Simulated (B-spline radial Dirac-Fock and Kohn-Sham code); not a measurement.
Compton profile of U⁷⁵⁺

System: the U⁷⁵⁺ ion in the configuration [Ne] 3s2 3p5.

Level of theory: the impulse approximation on configuration-average Dirac-Fock orbitals; a radial finite-basis atomic code. pz is in atomic units of momentum; subshell profiles are per electron, for a selection of subshells; open shells are spread over both j values by their weights.

| pz | J total | J 1s1/2 | J 2p1/2 | J 3p3/2 |
| --- | --- | --- | --- | --- |
| 0 | 0.4248 | 0.00743 | 0.0127 | 0.0341 |
| 0.8 | 0.4237 | 0.00743 | 0.0127 | 0.0341 |
| 1 | 0.4232 | 0.00743 | 0.0127 | 0.0341 |
| 1.2 | 0.4224 | 0.00742 | 0.0127 | 0.0341 |
| 1.4 | 0.4216 | 0.00742 | 0.0127 | 0.0341 |
| 1.6 | 0.4206 | 0.00742 | 0.0127 | 0.0341 |
| 1.8 | 0.4194 | 0.00742 | 0.0127 | 0.0341 |
| 2 | 0.4182 | 0.00742 | 0.0127 | 0.0341 |
| 2.5 | 0.4145 | 0.00741 | 0.0127 | 0.0341 |
| 3 | 0.4100 | 0.00741 | 0.0127 | 0.0340 |
| 4 | 0.3986 | 0.00740 | 0.0127 | 0.0336 |
| 5 | 0.3844 | 0.00738 | 0.0127 | 0.0330 |
| 7 | 0.3488 | 0.00733 | 0.0126 | 0.0306 |
| 10 | 0.2854 | 0.00723 | 0.0125 | 0.0239 |
| 15 | 0.1898 | 0.00699 | 0.0120 | 0.0110 |
| 20 | 0.1316 | 0.00668 | 0.0109 | 0.00382 |
| 30 | 0.07743 | 0.00589 | 0.00792 | 0.00183 |
| 40 | 0.04674 | 0.00500 | 0.00499 | 0.00148 |
| 60 | 0.01806 | 0.00333 | 0.00169 | 0.000428 |
| 100 | 0.004527 | 0.00132 | 0.000230 | 3.14e-05 |

J(0) = 0.4248. The 3p3/2 subshell gives the largest part, 27 %.

Mean momentum ⟨p⟩ by subshell (a.u.): 1s1/2 111, 2s1/2 40.1, 2p1/2 51.7, 2p3/2 41.8, 3s1/2 21.5, 3p1/2 25.4, 3p3/2 22.5.

Values without a named source are computed, but for edge energies of neutral atoms, which are taken from tables.
